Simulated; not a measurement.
Computed with an electronic-structure code on PBE0-D4/def2-TZVP structures; ΔE is electronic, products minus reactants. CBS: MP2 limit from def2 TZ/QZ plus the TZ coupled-cluster correction, frozen cores. This one scheme is used for every species. Functionals use def2-TZVPP. B3LYP here is the variant with VWN-RPA as its local correlation; programs differ in this. Each species was taken in one conformer, which may not be the lowest.

`CC[SiH2][AlH2]` → `[AlH2][SiH3]` + `C=C`  (β-hydride elimination)

`CC[SiH2][AlH2]`:

Cartesian coordinates in Å:
```
C -0.279 -1.682 0.431
C 0.866 -0.900 -0.202
Si 0.793 0.951 0.173
Al -1.283 2.031 -0.583
H -1.250 -1.341 0.059
H -0.206 -2.751 0.216
H -0.287 -1.568 1.519
H 0.861 -1.031 -1.289
H 1.831 -1.282 0.147
H 0.935 1.146 1.650
H 1.967 1.640 -0.446
H -1.568 3.565 -0.272
H -2.382 1.223 -1.405
```

`[AlH2][SiH3]`:

Cartesian coordinates in Å:
```
Al -0.581 0.687 1.084
Si 0.437 -0.530 -0.792
H -0.680 0.046 2.534
H -1.157 2.149 0.849
H -0.542 -0.691 -1.907
H 1.598 0.229 -1.344
H 0.924 -1.889 -0.423
```

`C=C`:

```xyz
6

C    -0.543   -0.367   -0.090
C     0.543    0.367    0.090
H    -1.201   -0.621    0.734
H    -0.821   -0.743   -1.069
H     1.201    0.621   -0.734
H     0.821    0.743    1.069
```

| level | ΔE (kcal/mol) | difference from CCSD(T)/CBS |
| --- | --- | --- |
| PBE-D4 | 33.7 | 2.2 |
| r2SCAN-D4 | 33.7 | 2.2 |
| PBE0-D4 | 35.9 | 4.4 |
| B3LYP-D4 | 30.0 | -1.5 |
| ωB97X-V | 34.0 | 2.5 |
| ωB97M-V | 32.6 | 1.1 |
| B2PLYP | 29.0 | -2.5 |
| PBE | 31.3 | -0.2 |
| r2SCAN | 33.0 | 1.5 |
| PBE0 | 33.8 | 2.3 |
| B3LYP | 26.2 | -5.3 |
| HF/def2-TZVPP | 23.7 | -7.8 |
| MP2/def2-TZVPP | 34.0 | 2.5 |
| SCS-MP2/def2-TZVPP | 30.8 | -0.7 |
| CCSD/def2-TZVPP | 30.4 | -1.1 |
| CCSD(T)/def2-TZVPP | 30.8 | -0.7 |
| HF/def2-QZVPP | 23.6 | -7.9 |
| MP2/def2-QZVPP | 34.3 | 2.8 |
| SCS-MP2/def2-QZVPP | 31.1 | -0.4 |
| HF/CBS(def2) | 23.6 | -7.9 |
| MP2/CBS(def2) | 34.7 | 3.2 |
| CCSD/CBS(def2) | 31.1 | -0.4 |
| CCSD(T)/CBS | 31.5 | 0 |

Largest T1 diagnostic among the species: 0.012.

From PBE to PBE0 (25 % exact exchange), in def2-TZVPP and without D4, ΔE moves by +2.5 kcal/mol. The D4 term adds +3.8 kcal/mol with B3LYP and +2.1 kcal/mol with PBE0; it sums over pairs of atoms, weighted by their polarisabilities, and B3LYP, whose exchange is more repulsive, gets the larger term.

CCSD(T)/CBS has its own doubt, a few kJ/mol and more with outer-core shells, so smaller differences from it don't rank the levels.

Wall-clock times of runs on species here (6 to 13 atoms): PBE-D4/def2-TZVPP single point (3 runs), 0.65 to 2.9 s each on 2 to 4 threads; r2SCAN-D4/def2-TZVPP single point (3 runs), 1.1 to 5.5 s each on 2 to 4 threads; B97M-V/def2-TZVPP single point (2 runs), 1.6 to 4.4 s each on 2 threads; PBE0-D4/def2-TZVP relaxation (3 runs), 2.9 to 33 s each on 2 to 4 threads; CCSD(T)/def2-TZVPP single point (3 runs), 2.7 s to 2 min each on 2 to 4 threads; PBE0-D4/def2-TZVP vibrational analysis (2 runs), 12 to 44 s each on 2 threads. They ran on AMD EPYC 7R13 or Arm Neoverse V1 (where recorded). Some hosts were shared with other jobs. The program was a development build.
